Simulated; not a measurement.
Species: Xe3+. Configuration: [Kr] 4d10 5s2 5p2 5d1 (not the ground configuration).

Method: Dirac Kohn-Sham, XLYP, spin-unpolarised, spherical densities, point nucleus; open shells fill j = l - 1/2 first; computed with a radial shooting solver on a logarithmic mesh with Libxc functionals.

Energy parts (Ry):
total: -14897.23590
kinetic: 15829.15760
electron-nucleus: -36089.90789
Hartree: 5738.19775
exchange-correlation: -374.68336

Orbitals (lengths in bohr, moments of r in powers of bohr; r(max) is where P^2 peaks):
| orbital | occ. | eigenvalue (Ry) | r(max) |
|---|---|---|---|
| 1s1/2 | 2 | -2527.762 | 0.01715 |
| 2s1/2 | 2 | -395.5058 | 0.09709 |
| 2p1/2 | 2 | -371.7575 | 0.07437 |
| 2p3/2 | 4 | -347.8815 | 0.07925 |
| 3s1/2 | 2 | -82.99381 | 0.2791 |
| 3p1/2 | 2 | -73.12360 | 0.2656 |
| 3p3/2 | 4 | -68.58945 | 0.2764 |
| 3d3/2 | 4 | -51.21783 | 0.2241 |
| 3d5/2 | 6 | -50.25943 | 0.2271 |
| 4s1/2 | 2 | -17.11875 | 0.6610 |
| 4p1/2 | 2 | -13.62291 | 0.6766 |
| 4p3/2 | 4 | -12.71480 | 0.7008 |
| 4d3/2 | 4 | -7.05508 | 0.7425 |
| 4d5/2 | 6 | -6.90758 | 0.7508 |
| 5s1/2 | 2 | -3.79932 | 1.572 |
| 5p1/2 | 2 | -2.89691 | 1.737 |
| 5p3/2 | 0 | -2.76717 | 1.800 |
| 5d3/2 | 1 | -1.56548 | 2.372 |
| 5d5/2 | 0 | -1.55116 | 2.397 |

The highest occupied level is 5d3/2 at -21.299 eV. The configuration is held as typed, so some empty levels lie below it. Summed over all electrons, <r^2> = 39.58 bohr^2, which gives a Langevin (diamagnetic) susceptibility term of -31.3 x 10^-6 cm^3/mol. The density falls to 0.001 e/bohr^3 at r = 3.95 bohr.

Run on one thread of a shared host, so times are rough (Arm Neoverse V2): 0.14 s of CPU time, 0.14 s wall, 14 iterations on 2501 mesh points.
